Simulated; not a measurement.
Rh XX, 26 electrons, occupied as [Ne] 3s1 3p6 3d9 (not the ground configuration).

All-electron calculation, Dirac Kohn-Sham, LDA (Slater exchange, Perdew-Wang correlation), spin-unpolarised, spherical densities, finite nucleus; open shells fill j = l - 1/2 first; Fermi nuclear charge, rms radius 4.4945 fm. Program: a radial shooting solver on a logarithmic mesh with Libxc functionals.

Energy parts (hartree):
part                        energy
total                  -4602.13796
kinetic                 4800.48004
electron-nucleus      -10583.45075
Hartree                 1295.74997
exchange-correlation    -114.91723

Orbitals (lengths in bohr, moments of r in powers of bohr; <r^-3> diverges for s and p1/2; r(90%) holds 90 % of the orbital's charge):
orbital,occ.,eigenvalue (hartree),r(90%),<1/r>,<r^-3>,small-component weight
1s1/2,2,-866.7094,0.0585,47.01,-,2.70e-02
2s1/2,2,-143.4441,0.219,10.80,-,5.64e-03
2p1/2,2,-134.5646,0.196,10.79,-,5.65e-03
2p3/2,4,-129.2286,0.203,10.19,3034,5.44e-03
3s1/2,1,-41.12466,0.557,3.863,-,1.65e-03
3p1/2,2,-37.65959,0.555,3.781,-,1.61e-03
3p3/2,4,-36.66842,0.568,3.639,573.0,1.55e-03
3d3/2,4,-30.61374,0.544,3.492,88.81,1.45e-03
3d5/2,5,-30.40982,0.548,3.455,84.16,1.43e-03

The highest occupied level is 3d5/2 at -827.49 eV. The density falls to 0.001 e/bohr^3 at r = 1.18 bohr.

Time and hardware: the run behind this took 0.08 s of wall time on one thread (processor not recorded).
